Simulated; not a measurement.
Species: neutral mendelevium. Configuration: [Rn] 5f13 7s2. All-electron calculation, scalar-relativistic Kohn-Sham, PBE, spin-polarised, spherical densities, finite nucleus; open shells are filled with parallel spins first (spin-orbit coupling, left out, can overturn this in heavy ions); Fermi nuclear charge, rms radius 5.89 fm (estimated from 0.836 A^(1/3) + 0.57 fm). Program: a radial shooting solver on a logarithmic mesh with Libxc functionals.

Radial electron density D(r) = 4 pi r^2 rho(r):

```
   r/bohr * D(r) (the largest magnitude, 203, reaches the edge; | marks zero)
 0.003201 |                              *
 0.004516 |                                    *
 0.006319 |                                        *
 0.008913 |                                       *
  0.01247 |                                   *
  0.01745 |                                   *
  0.02462 |                                             *
  0.03445 |                                                      *
   0.0486 |                                                 *
    0.068 |                                           *
  0.09516 |                                                    *
   0.1342 |                                             *
   0.1878 |                                  *
   0.2649 |                                       *
   0.3708 |                      *
   0.5188 |              *
   0.7318 |           *
    1.024 |      *
    1.445 |  *
    2.021 |*
    2.851 *
     3.99 *
    5.583 *
    7.876 *
    11.02 *
```

D(r) has 5 maxima, at r = 0.00701, 0.0367, 0.105, 0.251, 0.562 bohr, and minima at 0.0148, 0.0648, 0.182, 0.515 bohr, inside which lie 1.80, 10.66, 30.34, 63.61 electrons.

Time and hardware: the calculation behind this needed 0.39 s on one thread (processor not recorded).
